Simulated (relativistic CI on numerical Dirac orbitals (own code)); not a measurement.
**Sensitivity of the levels of Mt⁷⁸⁺ to α and to the nuclear radius**

Method of calculation: Dirac-Coulomb-Breit CI, separate exchange-only KLI orbitals for each configuration, derivatives by finite differences, unscaled Slater integrals, QED left out (own radial code, finite nucleus).

Configuration list (outside the closed core [Ar] 3d10): 4s2.4p, 4s2.4d, 4s.4p2, 4s2.4f, 4p3, 4s.4p.4d, 4s.4p.4f, 4p.4d2. Levels of other configurations are missing.

With x = (α/α₀)² − 1 an excitation energy changes as ω = ω₀ + qx; K = 2q/ω₀ is the relative enhancement. Terms are leading LS components, so labels can repeat. The field-shift factor is F = δν/δ⟨r²⟩ for the transition from the lowest level.

Lowest level 4s2.4p 2P°_1/2.

| Level | ω₀ (cm⁻¹) | q (cm⁻¹) | F (GHz/fm²) |
| --- | --- | --- | --- |
| 4s.4p2 4P_1/2 | 1686362 | 438900 | -68100 |
| 4s2.4p 2P°_3/2 | 6622982 | 1.109e+07 | -18000 |
| 4s.4p2 4P_3/2 | 8090916 | 1.15e+07 | -85200 |
| 4s.4p2 2D_5/2 | 8224256 | 1.151e+07 | -85200 |
| 4s.4p2 2D_3/2 | 8390580 | 1.147e+07 | -81800 |
| 4s.4p2 2P_1/2 | 8419027 | 1.147e+07 | -85300 |
| 4s2.4d 2D_3/2 | 9048183 | 1.131e+07 | -21000 |
| 4p3 2P°_3/2 | 10044927 | 1.194e+07 | -148000 |
| 4s2.4d 2D_5/2 | 10234487 | 1.262e+07 | -17400 |
| 4s.4p.4d 4F°_3/2 | 10366154 | 1.171e+07 | -86700 |
| 4s.4p.4d 4F°_5/2 | 10495319 | 1.173e+07 | -85300 |
| 4s.4p.4d 4D°_1/2 | 10688196 | 1.174e+07 | -85300 |
| 4s.4p.4d 2P°_3/2 | 10730232 | 1.175e+07 | -87700 |

At this charge energies of transitions that change n are usually good to better than 1 %, and those within a shell (Δn = 0) to a few per cent.

(1) Which transition from the lowest level has the largest |K|?

Results:

(1) 4s2.4p 2P°_3/2 at 6622982 cm⁻¹, K = 3.35.
